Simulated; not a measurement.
Isolated molecules relaxed with PBE0-D4/def2-TZVP; ΔE leaves out vibrations. CBS: MP2 limit from def2 TZ/QZ plus the TZ coupled-cluster correction, frozen cores. This one scheme is used for every species. For Ge outer-core shells are correlated without core-valence functions, which leaves a few kJ/mol of doubt a bond. Scalar relativity is left out up to krypton. Each species was taken in one conformer, which may not be the lowest.

Reaction (ligand exchange at a Ge–O bond): `CC(C)(C)[O][Ge][Cl]` + NH₃ → `[NH2][Ge][Cl]` + `CC(C)(C)O`

| species | CCSD(T)/CBS(def2) energy (Eh) |
| --- | --- |
| `CC(C)(C)[O][Ge][Cl]` | -2768.77263 |
| NH₃ | -56.50880 |
| `[NH2][Ge][Cl]` | -2591.85675 |
| `CC(C)(C)O` | -233.41670 |

(1) Work out ΔE.

Largest T1 diagnostic among the species: 0.013.

Answers

(1) ΔE = (-2591.85675) + (-233.41670) − (-2768.77263) − (-56.50880) = 0.00798 Eh = +5.0 kcal/mol.

From BLYP to BHLYP (50 % exact exchange), in def2-TZVPP and without D4, ΔE moves by −1.4 kcal/mol. In def2-TZVPP, CCSD(T) changes the Hartree–Fock value by +3.7 kcal/mol (the triples alone add +1.0 kcal/mol) and MP2 changes it by +4.3 kcal/mol. Leaving LDA and LC-ωPBE aside and taking each functional with its dispersion term where it has one, the values, not all of them listed here, spread over 4.4 kcal/mol, from PBE-QIDH to BLYP-D4.

Wall-clock times of runs on species here: PBE0-D4/def2-TZVP vibrational analysis (3 runs), 7.5 s to 2.3 min each. They ran on 2 to 4 threads of AMD EPYC 7R13 or AMD EPYC 7R43, plus one NVIDIA H100 GPU for one of the runs. Shared hosts and GPUs; development build.
